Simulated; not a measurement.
Reactions of `C[CH2][AlH][OH]`.

Gas-phase electronic energies from the program, PBE0-D4/def2-TZVP geometries. CCSD(T)/CBS adds triple-zeta CCSD(T) − MP2 to the extrapolated MP2 energy (def2 sets, frozen cores). This one scheme is used for every species. DFT in def2-TZVPP. B3LYP here is the variant with VWN-RPA as its local correlation; programs differ in this. Elements past krypton have def2 core potentials. For I, In outer-core shells are correlated without core-valence functions, which leaves a few kJ/mol of doubt a bond. Scalar relativity is left out up to krypton. Each species was taken in one conformer, which may not be the lowest.

```
                                                                                 reaction  ωB97X-V (kJ/mol)  B3LYP-D4 (kJ/mol)  CCSD(T)/CBS(def2) (kJ/mol)
            `C[CH2][AlH][OH]` + `[CH3][Zn][CH]=N` → `N=[CH][AlH][OH]` + `C[CH2][Zn][CH3]`                 4                  3                           1
`C[CH2][AlH][OH]` + `[CH3][Al]([OH])[AlH2]` → `C[CH2][Al]([CH3])[OH]` + `[OH][AlH][AlH2]`                -3                 -2                          -2
                                         `C[CH2][AlH][OH]` + HCl → `[OH][AlH][Cl]` + `CC`              -186               -185                        -185
                               `C[CH2][AlH][OH]` + `C#CC=S` → `[OH][AlH][CH]=S` + `C#CCC`               -13                 -1                         -12
         `C[CH2][AlH][OH]` + `[SiH3]OC1[SiH2]S1` → `C[CH2][AlH][O][SiH3]` + `OC1[SiH2]S1`               -31                -31                         -30
                              `C[CH2][AlH][OH]` + `CB(C)N` → `CNB(C)C` + `[CH3][AlH][OH]`                15                 14                          17
                                         `C[CH2][AlH][OH]` + H₂S → `[OH][AlH][SH]` + `CC`              -129               -130                        -131
                             `C[CH2][AlH][OH]` + `CCC(=O)O` → `CCOC(=O)CC` + `[OH][AlH2]`                53                 55                          58
            `C[CH2][AlH][OH]` + `[F][In]([F])[I]` → `C[CH2][Al]([OH])[F]` + `[F][InH][I]`              -153               -157                        -157
                                     `C[CH2][AlH][OH]` + CH₃NH₂ → `C[NH][AlH][OH]` + `CC`              -105               -108                        -106
```

Largest T1 diagnostic: 0.016, for `C#CC=S`.

Wall-clock times of runs on species here (2 to 17 atoms): PBE0-D4/def2-TZVPP single point (29 runs), 0.2 to 11 s each on 2 to 4 threads, plus one NVIDIA H100 GPU for one of the runs; wB97X-V/def2-TZVPP single point (29 runs), 0.45 to 22 s each on 2 to 4 threads, plus one NVIDIA H100 GPU for one of the runs; PBE0-D4/def2-TZVP relaxation (29 runs), 0.6 s to 3.6 min each on 2 to 4 threads, plus one NVIDIA H100 GPU for 2 of the runs; PBE0-D4/def2-TZVP vibrational analysis (26 runs), 1.5 s to 3.6 min each on 2 to 4 threads, plus one NVIDIA H100 GPU for one of the runs. They ran on various AMD EPYC, Arm Neoverse and Intel Xeon processors (where recorded). Some hosts and some GPUs were shared with other jobs. The program was a development build.
